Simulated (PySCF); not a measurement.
Isomers of C7H13P, one conformer each; single-point electronic energies without zero-point terms and without any empirical dispersion term.

Level: PBE0/pcSseg-1 in PySCF, non-relativistic, each on one gas-phase PBE0-D3(BJ)/def2-SVP geometry that isn't relaxed in the solvent. The solvent is an IEF-PCM continuum (Bondi radii, 1.10 Å for H, scaled by 1.2). The model holds no explicit solvent molecules, cavitation or dispersion.

| isomer | relative energy, gas (kcal/mol) | dipole (D) |
| --- | --- | --- |
| `C1CC2CCCP2C1` | 0.0 | 1.53 |
| `CCP1CC=C(C)C1` | 13.6 | 1.45 |
| `CC#CPCC(C)C` | 49.4 | 1.59 |

How do the relative energies look in chloroform (ε = 4.711)?

```tsv
isomer	relative energy, solvent (kcal/mol)	E(solvent) − E(gas) (kcal/mol)	dipole in solvent (D)
`C1CC2CCCP2C1`	0.0	-1.8	2.02
`CCP1CC=C(C)C1`	13.3	-2.2	1.83
`CC#CPCC(C)C`	48.4	-2.8	1.94
```

The order is unchanged. Conformers: `[CH2:1]1[CH2:2][CH:3]2[CH2:4][CH2:5][CH2:6][P:7]2[CH2:8]1` with C8–C1–C2–C3 -49°, C1–C2–C3–C4 -79°, C2–C3–C4–C5 138°, C3–C4–C5–C6 -45°; `[CH3:1][CH2:2][P:3]1[CH2:4][CH:5]=[C:6]([CH3:7])[CH2:8]1` with C1–C2–P3–C4 -173°, C2–P3–C4–C5 84°, P3–C4–C5–C6 11°, C5–C6–C8–P3 -12°, C2–P3–C8–C6 -83°; `[CH3:1][C:2]#[C:3][PH:4][CH2:5][CH:6]([CH3:7])[CH3:8]` with C3–P4–C5–C6 -92°, P4–C5–C6–C7 61°. `CC#CPCC(C)C` gains most from the continuum, and it has the largest gas-phase dipole. The gains span 1.0 kcal/mol, the gas-phase energies 49.4 kcal/mol.

Time and hardware: 6 timed runs behind this (PBE0/pcSseg-1 NMR shielding; inputs of 21 atoms) needed 39 to 49 s of wall time each (median 43 s), on one thread of Arm Neoverse V1 or Arm Neoverse V2. The hosts were shared with other jobs, which can slow a run.
